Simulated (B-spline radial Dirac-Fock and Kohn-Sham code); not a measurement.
## Total and shell-resolved photoionisation of C⁴⁺

System: the C⁴⁺ ion, configuration 1s2.

Calculated with an atomic code on a B-spline grid, using Dirac-Hartree-Slater photoionisation with all multipoles and Dirac-Fock thresholds.

Computed thresholds (eV): K 390.9.

| photon energy (eV) | total (b) | K (%) |
| --- | --- | --- |
| 426 | 394400 | 100.0 |
| 541 | 213200 | 100.0 |
| 733 | 95190 | 100.0 |
| 1380 | 16510 | 100.0 |
| 1600 | 10820 | 100.0 |
| 6530 | 152.3 | 100.0 |
| 8370 | 68.79 | 100.0 |
| 8450 | 66.72 | 100.0 |
| 12400 | 19.22 | 100.0 |
| 15800 | 8.728 | 100.0 |
| 17800 | 5.918 | 100.0 |
| 33300 | 0.7539 | 100.0 |
| 88300 | 0.02909 | 100.0 |

Q: With what power of the photon energy does the total fall between 33300 and 88300 eV?

A: As E^-3.34. The non-relativistic Born limit for an s electron far above threshold is E^-3.5; near threshold and at relativistic energies the fall is slower.

Run: 0.16 s of CPU time on 1 thread of Intel(R) Xeon(R) Platinum 8488C (shared host), peak memory 0.29 GiB.
